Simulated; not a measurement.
Species: In. Configuration: [Kr] 4d10 5s2 5p1 (the NIST ground configuration). All-electron calculation, Dirac Kohn-Sham, LDA (Slater exchange, Perdew-Wang correlation), spin-unpolarised, spherical densities, finite nucleus; open shells fill j = l - 1/2 first; Fermi nuclear charge, rms radius 4.6156 fm. Program: a radial shooting solver on a logarithmic mesh with Libxc functionals.

X-ray form factor f0, the Fourier transform of the density (f0(0) = 49):

| sin(theta)/lambda (1/angstrom) | f0 (electrons) |
|---|---|
| 0.05 | 48.004 |
| 0.1 | 45.585 |
| 0.15 | 42.630 |
| 0.2 | 39.617 |
| 0.25 | 36.719 |
| 0.3 | 34.001 |
| 0.4 | 29.235 |
| 0.5 | 25.455 |
| 0.6 | 22.591 |
| 0.8 | 18.737 |
| 1 | 16.025 |
| 1.25 | 13.078 |
| 1.5 | 10.513 |
| 2 | 7.123 |

The run behind this took 0.17 s (wall time) on one thread (processor not recorded).
